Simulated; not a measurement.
`C[CH](C)[GaH2]` + `PS` → `S[PH][GaH2]` + `CCC` at 400 K and 1 bar (ligand exchange at a Ga–C bond).

Isolated molecules relaxed with PBE0-D4/def2-TZVP; ΔE leaves out vibrations. CCSD(T)/CBS adds triple-zeta CCSD(T) − MP2 to the extrapolated MP2 energy (def2 sets, frozen cores). This one scheme is used for every species. For Ga outer-core shells are correlated without core-valence functions, which leaves a few kJ/mol of doubt a bond. Scalar relativity is left out up to krypton. Each species was taken in one conformer, which may not be the lowest. Close contacts that the SMILES don't draw, and that count in the energies: Ga···S 2.53 Å in `S[PH][GaH2]`.

| species | CCSD(T)/CBS energy (Eh) | H − E (kJ/mol) | S (J/(mol·K)) |
| --- | --- | --- | --- |
| `C[CH](C)[GaH2]` | -2043.49535 | 310.6 | 384.2 |
| `PS` | -740.51379 | 89.7 | 283.7 |
| `S[PH][GaH2]` | -2665.06354 | 115.4 | 348.5 |
| `CCC` | -118.98051 | 294.1 | 291.8 |

H − E and S are ideal-gas, rigid-rotor, harmonic terms from PBE0-D4/def2-TZVP, for one conformer and one mirror image of each species. 1 Eh = 2625.50 kJ/mol, R = 8.31446 J/(mol·K).

Question: By hand: ΔE, ΔH, ΔS and ΔG.

Answer: ΔE = (-2665.06354) + (-118.98051) − (-2043.49535) − (-740.51379) = -0.03491 Eh = -91.7 kJ/mol. Δ(H − E) = 115.4 + 294.1 − 310.6 − 89.7 = 9.2, so ΔH = -82.5 kJ/mol. ΔS = 348.5 + 291.8 − 384.2 − 283.7 = -27.6 J/(mol·K). ΔG = -82.5 − 400 × (-27.6)/1000 = -71.5 kJ/mol.

Question: By hand: the equilibrium constant, and the temperature at which ΔG would vanish if ΔH and ΔS stayed fixed.

Answer: log₁₀ K = −ΔG/(RT ln 10) = 9.3. ΔG = 0 at ΔH/ΔS = 2989 K, far beyond where these terms or the molecules hold.

ΔH outweighs TΔS. A doubt of 5 kJ/mol in ΔE shifts log₁₀ K by 0.7 here. Other conformers and mirror images would add mixing entropy, several J/(mol·K) or more a flexible species. Modes under 60 cm⁻¹, often nearly free rotors, make the harmonic entropy too high. These are equilibria of isolated gas molecules and say nothing of rates. Largest T1 diagnostic: 0.014 (customary marks: 0.02 for closed shells, 0.045 for open ones).

Wall times of runs on species here (5 to 13 atoms): PBE0-D4/def2-TZVP relaxation (4 runs), 6 s to 1.8 min each; PBE0-D4/def2-TZVP vibrational analysis (4 runs), 20 s to 2.5 min each. They ran on 2 to 4 threads of various AMD EPYC and Arm Neoverse processors (where recorded). Some hosts were shared, and the program was a development build.
